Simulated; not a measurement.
Relaxation of Cl2H4O2Si2 (intended: SMILES O[Si@H](Cl)O[SiH2]Cl; all coordinates scaled by 1.40). Method: PBE0/def2-TZVP, restricted.

Input:
```yaml
crystal:
  periodic: [false, false, false]
  atoms:
    - { symbol: O, position_ang: [-2.0738, 0.2834, 1.7529] }
    - { symbol: Si, position_ang: [-1.5945, -0.2988, -0.5314] }
    - { symbol: Cl, position_ang: [-0.8576, -3.1375, -0.7224] }
    - { symbol: O, position_ang: [0.1352, 1.1307, -1.4289] }
    - { symbol: Si, position_ang: [2.1188, 0.8408, -0.0809] }
    - { symbol: Cl, position_ang: [3.8445, -1.2003, -1.2875] }
    - { symbol: H, position_ang: [-3.1206, -0.5505, 2.1141] }
    - { symbol: H, position_ang: [-3.3028, -0.0168, -1.6449] }
    - { symbol: H, position_ang: [3.1518, 2.6207, -0.0429] }
    - { symbol: H, position_ang: [1.699, 0.3283, 1.872] }
basis:
  gaussian: { orbitals: def2-TZVP }
hamiltonian:
  xc: pbe0
magnetization:
  spin_polarized: false
relax:
  f_tol: 0.004
  max_steps: 150
  escape_saddle: false
```

Output:

```
[...]
integrals: 0.22 GiB planned
1550 factors; their error is unknown
mean field: 1.73 GiB planned
mean field -44950.47766387 eV, -1651.8995856193 hartree, gradient 1.4e-5 eV, S^2 0.000000; 0 other end points of the search recorded, 0 dependent functions left out
the calculation of the forces begins
reference -44950.47770098 eV, -1651.8995869828 hartree; 41, 41 occupied and 193, 193 virtual orbitals, 1550 factors
relax step   8: F+E_penalty+E_count = -44950.47766387 eV  Δ(F+E_penalty+E_count) = -4.616e-1 eV  max|allowed force component| = 6.326e-1 eV/Å  Δτ_max = 0.2000 Å  (30 SCF iters, accepted)
these checks for a lower state are left out or cut short: starts, cluster_reference, orbital_swaps, neighbouring_geometries, increment
integrals: 0.22 GiB planned
1550 factors; their error is unknown
mean field: 1.74 GiB planned
mean field -44950.59913901 eV, -1651.9040497482 hartree, gradient 1.6e-5 eV, S^2 0.000000; 0 other end points of the search recorded, 0 dependent functions left out
the calculation of the forces begins
reference -44950.59917581 eV, -1651.9040511005 hartree; 41, 41 occupied and 193, 193 virtual orbitals, 1550 factors
relax step   9: F+E_penalty+E_count = -44950.59913901 eV  Δ(F+E_penalty+E_count) = -1.215e-1 eV  max|allowed force component| = 5.505e-1 eV/Å  Δτ_max = 0.2000 Å  (29 SCF iters, accepted)
these checks for a lower state are left out or cut short: starts, cluster_reference, orbital_swaps, neighbouring_geometries, increment
integrals: 0.22 GiB planned
1550 factors; their error is unknown
mean field: 1.74 GiB planned
mean field -44950.63449589 eV, -1651.9053490896 hartree, gradient 8.2e-6 eV, S^2 0.000000; 0 other end points of the search recorded, 0 dependent functions left out
the calculation of the forces begins
reference -44950.63453275 eV, -1651.9053504441 hartree; 41, 41 occupied and 193, 193 virtual orbitals, 1550 factors
relax step  10: F+E_penalty+E_count = -44950.63449589 eV  Δ(F+E_penalty+E_count) = -3.536e-2 eV  max|allowed force component| = 2.174e-1 eV/Å  Δτ_max = 0.1965 Å  (36 SCF iters, accepted)
these checks for a lower state are left out or cut short: starts, cluster_reference, orbital_swaps, neighbouring_geometries, increment
integrals: 0.22 GiB planned
1550 factors; their error is unknown
mean field: 1.74 GiB planned
mean field evaluation 96: about -44950.3686 eV, gradient 6.7e0 eV
mean field -44950.63788706 eV, -1651.9054737129 hartree, gradient 1.2e-5 eV, S^2 0.000000; 0 other end points of the search recorded, 0 dependent functions left out
the calculation of the forces begins
reference -44950.63792353 eV, -1651.9054750531 hartree; 41, 41 occupied and 193, 193 virtual orbitals, 1550 factors
relax step  11: F+E_penalty+E_count = -44950.63788706 eV  Δ(F+E_penalty+E_count) = -3.391e-3 eV  max|allowed force component| = 2.206e-1 eV/Å  Δτ_max = 0.1114 Å  (30 SCF iters, accepted)
these checks for a lower state are left out or cut short: starts, cluster_reference, orbital_swaps, neighbouring_geometries, increment
integrals: 0.22 GiB planned
1550 factors; their error is unknown
mean field: 1.74 GiB planned
mean field -44950.64127500 eV, -1651.9055982173 hartree, gradient 8.5e-6 eV, S^2 0.000000; 0 other end points of the search recorded, 0 dependent functions left out
the calculation of the forces begins
reference -44950.64131145 eV, -1651.9055995567 hartree; 41, 41 occupied and 193, 193 virtual orbitals, 1550 factors
relax step  12: F+E_penalty+E_count = -44950.64127500 eV  Δ(F+E_penalty+E_count) = -3.388e-3 eV  max|allowed force component| = 5.966e-2 eV/Å  Δτ_max = 0.0365 Å  (30 SCF iters, accepted)
these checks for a lower state are left out or cut short: starts, cluster_reference, orbital_swaps, neighbouring_geometries, increment
integrals: 0.22 GiB planned
1550 factors; their error is unknown
mean field: 1.74 GiB planned
mean field -44950.64145182 eV, -1651.9056047153 hartree, gradient 8.3e-6 eV, S^2 0.000000; 0 other end points of the search recorded, 0 dependent functions left out
the calculation of the forces begins
reference -44950.64148828 eV, -1651.9056060552 hartree; 41, 41 occupied and 193, 193 virtual orbitals, 1550 factors
relax step  13: F+E_penalty+E_count = -44950.64145182 eV  Δ(F+E_penalty+E_count) = -1.768e-4 eV  max|allowed force component| = 6.679e-3 eV/Å  Δτ_max = 0.0112 Å  (31 SCF iters, accepted)
these checks for a lower state are left out or cut short: starts, cluster_reference, orbital_swaps, neighbouring_geometries, increment
integrals: 0.22 GiB planned
1550 factors; their error is unknown
mean field: 1.74 GiB planned
mean field -44950.64146355 eV, -1651.9056051464 hartree, gradient 6.1e-6 eV, S^2 0.000000; 0 other end points of the search recorded, 0 dependent functions left out
the calculation of the forces begins
reference -44950.64150001 eV, -1651.9056064863 hartree; 41, 41 occupied and 193, 193 virtual orbitals, 1550 factors
relax step  14: F+E_penalty+E_count = -44950.64146355 eV  Δ(F+E_penalty+E_count) = -1.173e-5 eV  max|allowed force component| = 5.777e-3 eV/Å  Δτ_max = 0.0022 Å  (24 SCF iters, accepted)
these checks for a lower state are left out or cut short: starts, cluster_reference, orbital_swaps, neighbouring_geometries, increment
integrals: 0.22 GiB planned
1550 factors; their error is unknown
mean field: 1.73 GiB planned
mean field evaluation 128: about -44950.6415 eV, gradient 8.4e-6 eV
mean field -44950.64152216 eV, -1651.9056073001 hartree, gradient 8.4e-6 eV, S^2 0.000000; 0 other end points of the search recorded, 0 dependent functions left out
the calculation of the forces begins
reference -44950.64155864 eV, -1651.9056086409 hartree; 41, 41 occupied and 193, 193 virtual orbitals, 1550 factors
relax step  15: F+E_penalty+E_count = -44950.64152216 eV  Δ(F+E_penalty+E_count) = -5.861e-5 eV  max|allowed force component| = 8.512e-3 eV/Å  Δτ_max = 0.0282 Å  (30 SCF iters, accepted)
these checks for a lower state are left out or cut short: starts, cluster_reference, orbital_swaps, neighbouring_geometries, increment
integrals: 0.22 GiB planned
1550 factors; their error is unknown
mean field: 1.73 GiB planned
mean field -44950.64152749 eV, -1651.9056074962 hartree, gradient 1.2e-5 eV, S^2 0.000000; 0 other end points of the search recorded, 0 dependent functions left out
the calculation of the forces begins
reference -44950.64156398 eV, -1651.9056088370 hartree; 41, 41 occupied and 193, 193 virtual orbitals, 1550 factors
relax step  16: F+E_penalty+E_count = -44950.64152749 eV  Δ(F+E_penalty+E_count) = -5.337e-6 eV  max|allowed force component| = 8.641e-3 eV/Å  Δτ_max = 0.0028 Å  (24 SCF iters, accepted)
these checks for a lower state are left out or cut short: starts, cluster_reference, orbital_swaps, neighbouring_geometries, increment
integrals: 0.22 GiB planned
1550 factors; their error is unknown
mean field: 1.73 GiB planned
mean field -44950.64153877 eV, -1651.9056079107 hartree, gradient 1.1e-5 eV, S^2 0.000000; 0 other end points of the search recorded, 0 dependent functions left out
the calculation of the forces begins
reference -44950.64157525 eV, -1651.9056092513 hartree; 41, 41 occupied and 193, 193 virtual orbitals, 1550 factors
relax step  17: F+E_penalty+E_count = -44950.64153877 eV  Δ(F+E_penalty+E_count) = -1.128e-5 eV  max|allowed force component| = 1.693e-3 eV/Å  Δτ_max = 0.0032 Å  (24 SCF iters, accepted)
integrals: 0.22 GiB planned
1550 factors; their error is unknown
mean field: 1.73 GiB planned
mean field -44950.64153877 eV, -1651.9056079107 hartree, gradient 1.2e-5 eV, S^2 0.000000; 1 other end points of the search recorded, 0 dependent functions left out
the calculation of the forces begins
reference -44950.64157525 eV, -1651.9056092513 hartree; 41, 41 occupied and 193, 193 virtual orbitals, 1550 factors
Total energy: -44950.64157525 eV, -1651.9056092513 hartree
Atom 0 at    -1.865542     0.158257     1.110615 Å, force     0.000557    -0.000147    -0.001212 eV/Å
Atom 1 at    -1.264516    -0.274817    -0.338530 Å, force     0.001693     0.001336     0.000623 eV/Å
Atom 2 at    -1.079277    -2.315909    -0.410171 Å, force    -0.000123    -0.000421     0.000332 eV/Å
Atom 3 at     0.173532     0.440851    -0.509857 Å, force    -0.001233    -0.000239    -0.000257 eV/Å
Atom 4 at     1.711877     0.624666    -0.007920 Å, force    -0.000108    -0.000286     0.000024 eV/Å
Atom 5 at     2.943948    -0.595799    -1.093410 Å, force    -0.000670     0.000730     0.000579 eV/Å
Atom 6 at    -2.459272    -0.445614     1.558675 Å, force    -0.000241    -0.000166    -0.000329 eV/Å
Atom 7 at    -2.120356     0.140424    -1.458386 Å, force    -0.000180    -0.000098     0.000573 eV/Å
Atom 8 at     2.114801     2.020503    -0.265375 Å, force    -0.000018    -0.000518     0.000037 eV/Å
Atom 9 at     1.844805     0.247439     1.414458 Å, force     0.000323    -0.000191    -0.000369 eV/Å
Dipole moment:    -0.312243     0.107176     0.242762 e Å
```

Vibrations at the relaxed geometry, end of the output:

```
Atom 1 at    -1.264516    -0.274817    -0.338530 Å, force     0.001653     0.001273     0.000629 eV/Å
Atom 2 at    -1.079276    -2.315909    -0.410171 Å, force    -0.000126    -0.000273     0.000339 eV/Å
Atom 3 at     0.173532     0.440851    -0.509857 Å, force    -0.001263    -0.000227    -0.000254 eV/Å
Atom 4 at     1.711877     0.624666    -0.007920 Å, force    -0.000087    -0.000455    -0.000073 eV/Å
Atom 5 at     2.943948    -0.595799    -1.093410 Å, force    -0.000650     0.000832     0.000670 eV/Å
Atom 6 at    -2.459272    -0.445614     1.558675 Å, force    -0.000231    -0.000150    -0.000227 eV/Å
Atom 7 at    -2.120356     0.140424    -1.458386 Å, force    -0.000177    -0.000097     0.000586 eV/Å
Atom 8 at     2.114801     2.020503    -0.265375 Å, force    -0.000044    -0.000523     0.000044 eV/Å
Atom 9 at     1.844805     0.247439     1.414458 Å, force     0.000344    -0.000194    -0.000367 eV/Å
Dipole moment:    -0.312241     0.107180     0.242760 e Å
Vibrations: -4.29 23.36 63.24 112.49 179.06 247.58 314.82 378.71 524.45 546.73 628.23 650.37 743.61 776.18 840.80 862.45 906.24 949.04 972.17 1146.61 2266.21 2280.22 2307.77 3931.20 cm⁻¹, zero-point energy 1.342225 eV
```

Outcome: the intended bonds are there; very flat minimum (lowest mode 4i cm⁻¹; its symmetry is not resolved). Bonds are judged by distance (1.2 times the sum of covalent radii, 1.32 for bridging hydrogen, 1.5 where pieces are held stiffly; atoms across a flat four-ring of two O, N, S or halogen bridges, and doubly bridged s-block atoms, are not joined).
